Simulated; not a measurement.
Numerical settings for neutral oganesson, [Rn] 5f14 6d10 7s2 7p6. Calculated with a radial shooting solver on a logarithmic mesh with Libxc functionals: Dirac Kohn-Sham, PBE, spin-unpolarised, spherical densities, finite nucleus; Fermi nuclear charge, rms radius 6.14 fm (estimated from 0.836 A^(1/3) + 0.57 fm). The defaults (mesh step 0.008 in ln r, mesh end at 40 bohr or more with all orbitals vanishing there, Anderson mixing 0.5 over 9 steps, residual threshold near 1e-9 with the energy settled to 1e-9 hartree or 1e-11 of itself, here a cap of 69 iterations) give E = -54842.363 hartree and 7p3/2 at -5.494 eV in 14 iterations. Run on one thread of a shared host, so times are rough (Arm Neoverse N1): 0.28 s of CPU time, 0.28 s wall, 14 iterations on 2440 mesh points. Changes against that run (0 stands for a change within the tolerance of the run):

setting                    iterations  converged  E (mhartree)  e(7p3/2) (meV)  CPU (s)
mesh step in ln r 0.05             14        yes         +1.52        -0.00876     0.07
mesh step in ln r 0.2               4         no      diverged               -     0.01
mesh step in ln r 0.12              2         no      diverged               -     0.01
mesh end (bohr) 400                14        yes             0               0     0.28
mesh end (bohr) 5                  14        yes          +195       +3.28e+03     0.25
residual threshold 0.1              8        yes             0          +0.666      0.2
residual threshold 0.01             8        yes             0          +0.666      0.2
mixing 1                           12        yes             0               0     0.25
linear mixing, mixing 1            69         no     +4.15e+05       -9.62e+05      4.3
linear mixing, mixing 0.2          69         no             0               0     0.93
mixing history 2                   21        yes             0               0     0.35
iteration cap 8                     8         no             0           +1.34     0.16

Settings that end as converged yet miss the energy by more than 1 mhartree: mesh step in ln r 0.05 (+0.00152 hartree); mesh end (bohr) 5 (+0.195 hartree). A mesh that ends early acts as a hard wall.
